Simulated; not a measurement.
Reactions of C3H7B2F (`BB(F)C=CC`).

Program: an electronic-structure code. Geometries: PBE0-D4/def2-TZVP. ΔE: electronic, gas phase. CCSD(T)/CBS adds triple-zeta CCSD(T) − MP2 to the extrapolated MP2 energy (def2 sets, frozen cores). This one scheme is used for every species, atoms too. Double bonds are as drawn, so ΔE can hold a change between cis and trans. No spin–orbit coupling; open shells (•) take unrestricted orbitals. Spin–orbit coupling would lower the free atoms: a little for B, C, F. Each species was taken in one conformer, which may not be the lowest.

Q: Order these by ΔE at CCSD(T)/CBS, lowest first. (Best estimate.)
A. `BB(F)/C=C/C` → `BBC(F)C=C`
B. `BB(F)/C=C/C` + CH₃OH → `BB(F)OC` + `C=CC`
C. `BB(F)/C=C/C` + `BF` → `BB(F)BF` + `C=CC`
D. `BB(F)/C=C/C` + CH₄ → `BB(C)F` + `C=CC`
E. `BB(F)/C=C/C` → 2 B• + 3 C• + F• + 7 H•
F. `BB(F)/C=C/C` + `BC` → `BCB(B)F` + `C=CC`

A: B (-121.6 kJ/mol), F (+4.0 kJ/mol), D (+22.2 kJ/mol), C (+65.3 kJ/mol), A (+239.8 kJ/mol), E (+5259.8 kJ/mol).

Largest T1 diagnostic: 0.014, for `BB(F)BF`.

Wall-clock times of runs on species here: PBE0-D4/def2-TZVP vibrational analysis (9 runs), 1.7 s to 3.6 min each. They ran on 2 threads of AMD EPYC 7B13 or Arm Neoverse V1 (where recorded). Some shared hosts; development build.
